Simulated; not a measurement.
Reactions of CH4ClNSi2, SMILES `N#C[SiH2][SiH2]Cl`.

Computed with an electronic-structure code on PBE0-D4/def2-TZVP structures; ΔE is electronic, products minus reactants. CCSD(T)/CBS is the MP2 limit (def2-TZVPP, def2-QZVPP) plus CCSD(T) − MP2 in def2-TZVPP, frozen cores. This one scheme is used for every species. DFT in def2-TZVPP. Elements past krypton have def2 core potentials. For Sn outer-core shells are correlated without core-valence functions, which leaves a few kJ/mol of doubt a bond. Each species was taken in one conformer, which may not be the lowest.

```tsv
reaction	CCSD(T)/CBS(def2) (eV)
`N#C[SiH2][SiH2]Cl` + `CC` → `CC[SiH2]C#N` + `[SiH3]Cl`	-0.02
`N#C[SiH2][SiH2]Cl` + CH₃OH → `CO[SiH2][SiH2]Cl` + `C#N`	-0.47
`N#C[SiH2][SiH2]Cl` → `N#C[SiH3]` + `[SiH]Cl`	2.00
`N#C[SiH2][SiH2]Cl` + `N#[C][Sn]([F])([C]#N)[C]#N` → `F[SiH2][SiH2]Cl` + `N#[C][Sn]([C]#N)([C]#N)[C]#N`	-0.46
`N#C[SiH2][SiH2]Cl` + `C[SiH2]Cl` → `Cl[SiH2]C[SiH2]Cl` + `N#C[SiH3]`	-0.12
`N#C[SiH2][SiH2]Cl` + `CS[SiH3]` → `N#C[SiH3]` + `[SiH3]SC[SiH2]Cl`	?
`N#C[SiH2][SiH2]Cl` + NH₃ → `N[SiH2][SiH2]Cl` + `C#N`	?
`N#C[SiH2][SiH2]Cl` + `O[SiH](F)F` → `F[SiH](F)O[SiH2]Cl` + `N#C[SiH3]`	-1.24
`N#C[SiH2][SiH2]Cl` + HCl → `N#C[SiH2]Cl` + `[SiH3]Cl`	?
`N#C[SiH2][SiH2]Cl` + `C[Si](O)(F)F` → `O[SiH2][SiH2]Cl` + `C[Si](F)(F)C#N`	0.46
```

Fill in the missing values. (An estimate is asked.)

The calculation gave: `N#C[SiH2][SiH2]Cl` + `CS[SiH3]` → `N#C[SiH3]` + `[SiH3]SC[SiH2]Cl`: -0.02 eV; `N#C[SiH2][SiH2]Cl` + NH₃ → `N[SiH2][SiH2]Cl` + `C#N`: -0.02 eV; `N#C[SiH2][SiH2]Cl` + HCl → `N#C[SiH2]Cl` + `[SiH3]Cl`: -0.92 eV.

Largest T1 diagnostic: 0.015, for `N#[C][Sn]([C]#N)([C]#N)[C]#N`.

Wall-clock times of runs on species here (2 to 12 atoms): PBE0-D4/def2-TZVPP single point (25 runs), 0.2 to 15 s each on 2 to 4 threads, plus one NVIDIA H100 GPU for one of the runs; PBE0-D4/def2-TZVP vibrational analysis (22 runs), 1.5 s to 4.2 min each on 2 to 4 threads, plus one NVIDIA H100 GPU for one of the runs. They ran on various AMD EPYC, Arm Neoverse and Intel Xeon processors (where recorded). Some hosts and some GPUs were shared, so the times are rough. The program was a development build.
